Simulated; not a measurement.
Exchange energies: the exact (Fock) value of the Kohn-Sham orbitals and density-functional approximations, in hartree. Species: Rf2+ [Rn] 5f14 7s2; S4+ [Ne] 3s2; He [He]; Te4+ [Kr] 4d10 5s2; Lr3+ [Rn] 5f14. All-electron calculation, non-relativistic Kohn-Sham, exchange-only B88, spin-polarised, spherical densities, point nucleus. Program: a radial shooting solver on a logarithmic mesh with Libxc functionals. Every spin shell is full or empty, so the densities are truly spherical. Functionals are evaluated on that one density, not self-consistently.

functional,Rf2+,S4+,He,Te4+,Lr3+
exact,-527.408,-23.4958,-1.01216,-167.576,-519.296
LDA,-509.76,-21.573,-0.87455,-159.53,-501.85
PBE,-525.81,-23.379,-1.0047,-166.87,-517.71
PBEsol,-519.04,-22.664,-0.95862,-163.82,-511.02
OPTX,-539.14,-23.504,-1.0163,-169.73,-530.82
B86b,-527.43,-23.530,-1.0145,-167.57,-519.31
G96,-530.05,-23.524,-1.0188,-168.17,-521.91
SCAN,-527.42,-23.553,-1.0194,-167.85,-519.33
r2SCAN,-526.22,-23.492,-1.0194,-167.39,-518.17
Tao-Mo,-523.18,-23.478,-1.0219,-166.22,-515.13
MVS,-527.60,-23.423,-1.0201,-167.69,-519.54

Run times: 5 timed runs behind this needed 0.1 to 0.58 s of wall time each (median 0.3 s), on one thread (processor not recorded).
